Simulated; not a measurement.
Ts, configuration [Rn] 5f13.5 6d10 7s1.5 7p6 (fractional occupations, a model configuration). Calculated with a radial shooting solver on a logarithmic mesh with Libxc functionals: scalar-relativistic Kohn-Sham, PBE, spin-polarised, spherical densities, point nucleus; open shells are filled with parallel spins first (spin-orbit coupling, left out, can overturn this in heavy ions). Some entries of the table are withheld. Estimate them.

orbital  occ.  eigenvalue (eV)  <r^2> (bohr^2)  r(max) (bohr)
1s up       1        -220272.0       0.0001160       0.004490
1s down     1        -220271.9       0.0001160       0.004490
2s up       1        -45976.29        0.001682        0.03082
2s down     1        -45976.27        0.001682        0.03082
2p up       3        -32814.97        0.001901        0.02997
2p down     3        -32814.95        0.001901        0.02997
3s up       1        -12459.19         0.01113        0.09057
3s down     1        -12459.03         0.01113        0.09057
3p up       3        -8982.166         0.01423         0.1018
3p down     3        -8981.974         0.01423         0.1018
3d up       5        -7167.463         0.01229        0.08484
3d down     5        -7167.303         0.01229        0.08484
4s up       1        -3658.137         0.04978         0.2017
4s down     1        -3658.011         0.04978         0.2017
4p up       3        -2540.433         0.06631         0.2319
4p down     3        -2540.334         0.06631         0.2319
4d up       5        -1851.635         0.07175         0.2352
4d down     5        -1851.523         0.07174         0.2352
4f up       7        -1236.932         0.06409         0.1973
4f down     7        -1236.763         0.06409         0.1973
5s up       1        -1009.371          0.1889         0.4000
5s down     1        -1008.967          0.1889         0.4000
5p up       3        -634.2228          0.2638         0.4683
5p down     3        -633.7173          0.2638         0.4683
5d up       5        -378.3923          0.3335         0.5134
5d down     5        -377.8628          0.3336         0.5133
6s up       1        -216.3050          0.7325         0.7752
6s down     1        -215.9395          0.7330         0.7754
5f up       7        -147.4860          0.4462         0.5544
5f down   6.5        -146.9777          0.4465         0.5544
6p up       3        -107.7910           1.154         0.9501
6p down     3        -107.5327           1.154         0.9503
6d up       5         -34.6229           1.990            (1)
6d down     5         -34.3295           1.988            (2)
7s up       1         -27.4375           3.673          1.636
7s down   0.5         -27.0537           3.689          1.636
7p up       3          -7.0700             (3)          2.302
7p down     3          -6.8769             (4)          2.316

Answer. 
(1) 6d up r(max) (bohr): 1.168
(2) 6d down r(max) (bohr): 1.167
(3) 7p up <r^2> (bohr^2): 8.513
(4) 7p down <r^2> (bohr^2): 8.671

The calculation behind this took 0.42 s on one thread (processor not recorded).
